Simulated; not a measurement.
Reactions of CH₆SeSi₂ (`[SiH3][SiH]1C[Se]1`).

Isolated molecules relaxed with PBE0-D4/def2-TZVP; ΔE leaves out vibrations. CCSD(T)/CBS is the MP2 limit (def2-TZVPP, def2-QZVPP) plus CCSD(T) − MP2 in def2-TZVPP, frozen cores. This one scheme is used for every species. DFT in def2-TZVPP. B3LYP here is the variant with VWN-RPA as its local correlation; programs differ in this. For Ge, Mg, Se outer-core shells are correlated without core-valence functions, which leaves a few kJ/mol of doubt a bond. Scalar relativity is left out up to krypton. One conformer a species, not always the lowest.

```
                                                                     reaction  B3LYP-D4 (kJ/mol)  HF/CBS(def2) (kJ/mol)  ωB97X-V (kJ/mol)  MP2/CBS(def2) (kJ/mol)  CCSD(T)/CBS(def2) (kJ/mol)
`[SiH3][SiH]1C[Se]1` + `[OH][Ge][Cl]` → `[SiH3][O][Ge][Cl]` + `C1[SiH2][Se]1`                -86                   -115               -84                     -91                         -86
`[SiH3][SiH]1C[Se]1` + `[OH][Mg][Cl]` → `[SiH3][O][Mg][Cl]` + `C1[SiH2][Se]1`               -107                   -143              -107                    -114                        -111
               `[SiH3][SiH]1C[Se]1` + `O=CO` → `O=CO[SiH3]` + `C1[SiH2][Se]1`                -66                    -94               -67                     -74                         -69
     `[SiH3][SiH]1C[Se]1` + `NC(O)(O)F` → `NC(O)(F)O[SiH3]` + `C1[SiH2][Se]1`                -70                    -96               -71                     -76                         -71
         `[SiH3][SiH]1C[Se]1` + `COB(O)S` → `COB(S)O[SiH3]` + `C1[SiH2][Se]1`                -77                   -105               -75                     -80                         -76
```

Largest T1 diagnostic: 0.016, for `O=CO`.

Wall-clock times of runs on species here (4 to 13 atoms): PBE0-D4/def2-TZVPP single point (12 runs), 0.65 to 5.5 s each on 2 to 4 threads, plus one NVIDIA H100 GPU for one of the runs; PBE0-D4/def2-TZVP vibrational analysis (8 runs), 8.5 s to 2.6 min each on 2 to 4 threads. They ran on various AMD EPYC and Arm Neoverse processors (where recorded). Some hosts and some GPUs were shared, so the times are rough. The program was a development build.
